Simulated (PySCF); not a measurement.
Nuclear repulsion and electron count by hand

System: N2, singlet, at a GFN2-xTB geometry. Level: WB97X-V/6-31G** run with PySCF. Sums are taken with unrounded values, so a last digit can differ.

Coordinates (Å):

```
atom        x        y         z
----  -------  -------  --------
N1    0.00000  0.00000  -0.54911
N2    0.00000  0.00000   0.54911
```

Problem. Work out the nuclear repulsion energy and the numbers of alpha and beta electrons.

Solution. In atomic units each pair adds Z_i Z_j / r_ij, with r in bohr (1 bohr = 0.529177 Å).
| pair | r (Å) | r (bohr) | Z_i Z_j | term (Eh) |
|---|---|---|---|---|
| N1-N2 | 1.0982 | 2.0753 | 49 | 23.6106 |
The sum is 23.6106 Eh; PySCF gives 23.6106 Eh. The atomic numbers add up to 14, so at charge +0 there are 14 electrons; multiplicity 1 means 0 unpaired, so 7 alpha and 7 beta.
